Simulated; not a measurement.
Charge is removed step by step from the 5p down level of the samarium ion Sm3+, starting from [Kr] 4d10 4f5 5s2 5p(up 3, down 3). Level of theory: scalar-relativistic Kohn-Sham, PBEsol, spin-polarised, spherical densities, finite nucleus; open shells are filled with parallel spins first (spin-orbit coupling, left out, can overturn this in heavy ions); Fermi nuclear charge, rms radius 5.0819 fm (a radial shooting solver on a logarithmic mesh with Libxc functionals). At the starting occupation the eigenvalue is -49.022 eV. Estimate the energy to remove one whole electron from this level, the eigenvalue at the end, and how far E(n) bends from a straight line.

Answer. Delta-SCF 55.341 eV; final eigenvalue -61.785 eV; the deviation from the straight line is -1.595 eV at 0.5 electron removed, the largest on the grid computed. Slater's transition state (half an electron removed) gives 55.353 eV. Integrating minus the eigenvalue over the occupation (Janak's theorem) gives 55.370 eV. In this scalar-relativistic scheme the density is built from large components alone, so the theorem holds only approximately. The mean slope of the eigenvalue, de/dn, is 12.8 eV per electron.

Timing: 11 timed runs behind this took 0.24 to 0.26 s of wall time each (median 0.25 s), on one thread (processor not recorded).
